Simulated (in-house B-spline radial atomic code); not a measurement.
Spin-orbit splittings of orbital energies (j = l + 1/2 less j = l - 1/2) and ratios of mean radii (lower j over upper j) along the 37-electron series, configuration [Kr] 4d1. Computed with an all-electron radial atomic-structure program (B-spline basis): Dirac-Hartree-Fock, average of the configuration, finite nuclei.

```csv
ion,Z,splitting of 4p (eV),radius ratio of 4p,splitting of 3d (eV),radius ratio of 3d,splitting of 4d (eV),radius ratio of 4d
Md64+,101,513.58,0.89905,290.72,0.9551,99.213,0.97265
No65+,102,543.25,0.89639,304.45,0.95415,104.25,0.97206
Lr66+,103,?,?,?,?,?,?
Rf67+,104,?,?,?,?,?,?
Db68+,105,641.89,0.888,348.64,0.95124,120.54,0.97025
Sg69+,106,678.28,0.88505,364.42,0.95024,126.38,0.96963
```

Problem. Fill in the row of Lr66+.

Solution. splitting of 4p (eV): 574.46; radius ratio of 4p: 0.89367; splitting of 3d (eV): 318.67; radius ratio of 3d: 0.95319; splitting of 4d (eV): 109.48; radius ratio of 4d: 0.97147.

Problem. Fill in the row of Rf67+.

Solution. splitting of 4p (eV): 607.32; radius ratio of 4p: 0.89087; splitting of 3d (eV): 333.4; radius ratio of 3d: 0.95222; splitting of 4d (eV): 114.91; radius ratio of 4d: 0.97086.

Problem. With what power of Z does the column «splitting of 4p (eV)» change over this range?

Solution. A fit of the logarithm of its size against log Z from Z = 101 to 106 has slope 5.76. An unscreened hydrogenic electron would give 4 at low Z; screening makes the apparent power larger near the neutral end, and relativity raises it again at high Z.

Timing: 6 timed runs behind this took 0.59 to 1.3 s of wall time each (median 0.71 s), on one thread (processor not recorded).
